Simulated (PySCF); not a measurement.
Finite-field polarisability of Xe(2+) (xenon, charge +2)

[Kr] 4d10 5s2 5p4, high-spin 3P determinant. All numbers are calculated (PySCF 2.14, a scalar-relativistic core potential, in def2-QZVPPD with the def2 core potential (28 electrons)). Frozen: 4s2 4p6 4d10. Energy changes in a uniform field (μhartree):

```csv
axis,F (au),HF,MP2,CCSD,CCSD(T)
x,0.004,-102.513,-102.255,-102.131,-102.163
x,0.008,-410.080,-409.050,-408.552,-408.681
y,0.004,-102.158,-102.361,-102.102,-102.202
y,0.008,-408.693,-409.503,-408.468,-408.869
```

By symmetry the remaining axis equals x.

Problem. Derive α along x at CCSD(T) from the two fields.

Solution. With ΔE = −αF²/2 − γF⁴/24, α = −(16 ΔE(F) − ΔE(2F))/(6F²) = 12.77 bohr³.

Problem. And the mean polarisability at each level?

Solution. The components xx, yy, zz at CCSD(T) are 12.77, 12.77, 12.77, the third axis being equal by symmetry to one of the two computed. Means: HF 12.80, MP2 12.79, CCSD 12.76, CCSD(T) 12.77 bohr³.
